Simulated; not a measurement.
Values are calculated unless marked as measured or tabulated.
Q: All-electron atom: Es I in [Rn] 5f11 7s2. Code: a radial shooting solver on a logarithmic mesh with Libxc functionals. Model: Dirac Kohn-Sham, exchange-only PBE, spin-unpolarised, spherical densities, point nucleus; open shells fill j = l - 1/2 first. Some entries of the table are withheld. Estimate them.

orbital  occ.  eigenvalue (hartree)  <r^2> (bohr^2)  <r> (bohr)
1s1/2       2             -5107.139       0.0002104     0.01216
2s1/2       2             -981.2823             (1)     0.05020
2p1/2       2             -947.8159             (2)     0.04023
2p3/2       4             -743.5667             (3)     0.05148
3s1/2       2                   (4)         0.01990      0.1313
3p1/2       2                   (5)         0.01775      0.1228
3p3/2       4                   (6)         0.02380      0.1430
3d3/2       4             -167.2047         0.01768      0.1227
3d5/2       6             -157.9335         0.01926      0.1285
4s1/2       2             -67.11131         0.09093      0.2835
4p1/2       2             -60.18524         0.08994         (7)
4p3/2       4             -47.22183          0.1159         (8)
4d3/2       4             -36.49978          0.1131      0.3133
4d5/2       6             -34.19019          0.1210      0.3244
4f5/2       6                   (9)          0.1101      0.3076
4f7/2       8                  (10)          0.1138      0.3129
5s1/2       2             -15.29089          0.3736      0.5779
5p1/2       2             -12.46366          0.3996      0.5963
5p3/2       4              -9.13677          0.5156      0.6776
5d3/2       4              -5.05446          0.6271      0.7429
5d5/2       6              -4.56241          0.6753      0.7709
6s1/2       2              -2.08377           1.833       1.280
6p1/2       2              -1.25462           2.321       1.434
6p3/2       4              -0.75194           3.385       1.727
5f5/2       6              -0.15498           1.666       1.148
7s1/2       2              -0.12633           18.43       4.002
5f7/2       5              -0.09008           1.878       1.205

A: 
(1) 2s1/2 <r^2> (bohr^2): 0.003063
(2) 2p1/2 <r^2> (bohr^2): 0.002076
(3) 2p3/2 <r^2> (bohr^2): 0.003234
(4) 3s1/2 eigenvalue (hartree): -253.2540
(5) 3p1/2 eigenvalue (hartree): -238.1527
(6) 3p3/2 eigenvalue (hartree): -190.1802
(7) 4p1/2 <r> (bohr): 0.2808
(8) 4p3/2 <r> (bohr): 0.3193
(9) 4f5/2 eigenvalue (hartree): -20.06086
(10) 4f7/2 eigenvalue (hartree): -19.42356

The calculation behind this took 0.31 s of wall time on one thread (processor not recorded).
